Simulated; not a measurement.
A set of 12 reactions (ligand exchange), with CCSD(T)/CBS values in kJ/mol:

```json
{"reaction": "`[CH3][AlH][Cl]` + `[NH2][AlH2]` → `[CH3][AlH][NH][AlH2]` + HCl", "ΔE": "72.7"}
{"reaction": "`BB[O][AlH2]` + `N=C(N)O` → `N=C(O)[NH][AlH2]` + `BBO`", "ΔE": "27.3"}
{"reaction": "`CO[SiH](F)[O][GeH3]` + `NB(O)F` → `OB(F)[NH][GeH3]` + `CO[SiH](O)F`", "ΔE": "24.8"}
{"reaction": "`O[SiH2]B(F)Cl` + CH₃OH → `COB(F)Cl` + `O[SiH3]`", "ΔE": "-159.1"}
{"reaction": "`C[SiH](N)O` + `O[SiH3]` → `C[SiH](O)O[SiH3]` + NH₃", "ΔE": "-70.8"}
{"reaction": "`COB[SiH2][SiH3]` + `[OH][Al]([OH])[F]` → `[OH][Al]([F])[O][SiH3]` + `COB[SiH3]`", "ΔE": "-99.2"}
{"reaction": "`[F][Sn]([F])([F])[GeH3]` + CH₃OH → `C[O][Sn]([F])([F])[F]` + GeH₄", "ΔE": "57.7"}
{"reaction": "`OB(O)O[SiH3]` + `[OH][Al]([SH])[SH]` → `[SiH3][O][Al]([SH])[SH]` + `OB(O)O`", "ΔE": "-21.2"}
{"reaction": "`C[SiH](F)Cl` + `N[SiH2]F` → `C[SiH](F)N[SiH2]F` + HCl", "ΔE": "31.2"}
{"reaction": "`C[N](C)[Zr]([OH])([N](C)C)[N](C)C` + HCl → `C[N](C)[Zr]([Cl])([N](C)C)[N](C)C` + H₂O", "ΔE": "-69.6"}
{"reaction": "`F[SiH](F)[SiH](Cl)Cl` + CH₃OH → `CO[SiH](Cl)Cl` + `F[SiH2]F`", "ΔE": "-137.6"}
{"reaction": "`CB(C)O` + H–F → `CB(C)F` + H₂O", "ΔE": "-11.1"}
```

Calculated with an electronic-structure code (gas phase, PBE0-D4/def2-TZVP geometries, no zero-point term in ΔE). CCSD(T)/CBS adds triple-zeta CCSD(T) − MP2 to the extrapolated MP2 energy (def2 sets, frozen cores). This one scheme is used for every species. DFT in def2-TZVPP. B3LYP here is the variant with VWN-RPA as its local correlation; programs differ in this. def2 core potentials past Kr. For Ge, Sn, Zr outer-core shells are correlated without core-valence functions, which leaves a few kJ/mol of doubt a bond. Scalar relativity is left out up to krypton. Each species was taken in one conformer, which may not be the lowest.

Q: Give the mean, mean absolute and largest difference (level minus CCSD(T)/CBS, kJ/mol) for: r2SCAN-D4, B2PLYP, PBE, r2SCAN, PBE0, B3LYP, HF/def2-TZVPP, SCS-MP2/def2-TZVPP, CCSD/def2-TZVPP, CCSD(T)/def2-TZVPP, MP2/def2-QZVPP, SCS-MP2/def2-QZVPP, HF/CBS(def2), MP2/CBS(def2). (Estimate.)

A: the program gave:
| level | mean | mean absolute | largest |
| --- | --- | --- | --- |
| r2SCAN-D4 | 2.3 | 3.3 | 8.3 |
| B2PLYP | 0.3 | 3.7 | -6.3 |
| PBE | 9.1 | 9.7 | 26.8 |
| r2SCAN | 2.6 | 3.7 | 7.7 |
| PBE0 | 6.4 | 7.1 | 18.3 |
| B3LYP | 3.4 | 5.7 | 11.3 |
| HF/def2-TZVPP | -4.4 | 12.7 | -34.1 |
| SCS-MP2/def2-TZVPP | -3.6 | 4.4 | -12.9 |
| CCSD/def2-TZVPP | -1.8 | 2.9 | -5.6 |
| CCSD(T)/def2-TZVPP | -1.8 | 2.2 | -5.2 |
| MP2/def2-QZVPP | -2.1 | 3.1 | -10.4 |
| SCS-MP2/def2-QZVPP | -2.8 | 4.0 | -13.3 |
| HF/CBS(def2) | -5.1 | 13.7 | -37.2 |
| MP2/CBS(def2) | -1.2 | 3.4 | -8.8 |

The largest T1 diagnostic in the set is 0.015, for `C[N](C)[Zr]([Cl])([N](C)C)[N](C)C` (customary mark 0.02).

CCSD(T)/CBS is a level of theory with its own doubt, and the functionals carry their triple-zeta basis error, so these figures describe this set and don't rank the functionals.

Wall-clock times of runs on species here (2 to 30 atoms): PBE0-D4/def2-TZVPP single point (42 runs), 0.15 to 7.5 s each on 2 to 11 threads, plus one NVIDIA H100 GPU for 5 of the runs; r2SCAN-D4/def2-TZVPP single point (42 runs), 0.45 to 8.5 s each on 2 to 11 threads, plus one NVIDIA H100 GPU for 5 of the runs; CCSD(T)/def2-QZVPP single point (9 runs), 0.75 to 87 s each on 2 to 4 threads, plus one NVIDIA H100 GPU for one of the runs; PBE0-D4/def2-TZVP relaxation (42 runs), 0.65 to 97 s each on 2 to 11 threads, plus one NVIDIA H100 GPU for 5 of the runs; CCSD(T)/def2-TZVPP single point (42 runs), 0.25 s to 16 min each on 2 to 11 threads, plus one NVIDIA H100 GPU for 6 of the runs; PBE0-D4/def2-TZVP vibrational analysis (35 runs), 0.8 s to 3.6 min each on 2 to 4 threads, plus one NVIDIA H100 GPU for 2 of the runs. They ran on various AMD EPYC, Arm Neoverse and Intel Xeon processors (where recorded). Some hosts and some GPUs were shared with other jobs. The program was a development build.
